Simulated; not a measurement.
Correlation energies from several functionals, in hartree. Species: Te6+ [Kr] 4d10; Fm40+ [Kr] 4d10 4f14; No [Rn] 5f14 7s2; No [Rn] 5f14 7s2. All-electron calculation, non-relativistic Kohn-Sham, PBE, spin-polarised, spherical densities, point nucleus. Program: a radial shooting solver on a logarithmic mesh with Libxc functionals. Every spin shell is full or empty, so the densities are truly spherical. Functionals are evaluated on that one density, not self-consistently.

functional     Te6+    Fm40+       No       No
PW92        -4.6761  -7.5583  -10.973  -10.973
VWN5        -4.6967  -7.5840  -11.016  -11.016
PZ          -4.6751  -7.5827  -10.987  -10.987
Chachiyo    -4.6192  -7.5095  -10.863  -10.863
PBE         -2.5922  -4.1409  -6.6148  -6.6148
PBEsol      -2.9255  -4.6445  -7.3622  -7.3622
PW91        -2.8075  -4.5277  -7.0723  -7.0723
AM05        -4.3653  -7.1491  -10.394  -10.394
OP (B88)    -2.3891  -3.5277  -5.5653  -5.5653
TPSS        -2.5941  -4.1423  -6.6121  -6.6121
r2SCAN      -2.5692  -4.1232  -6.6953  -6.6953
B95         -3.2032  -5.5495  -8.2706  -8.2706
Tao-Mo      -2.5076  -4.0606  -6.4960  -6.4960

Time and hardware: 4 timed runs behind this took 0.22 to 0.39 s of wall time each, on one thread (processor not recorded).
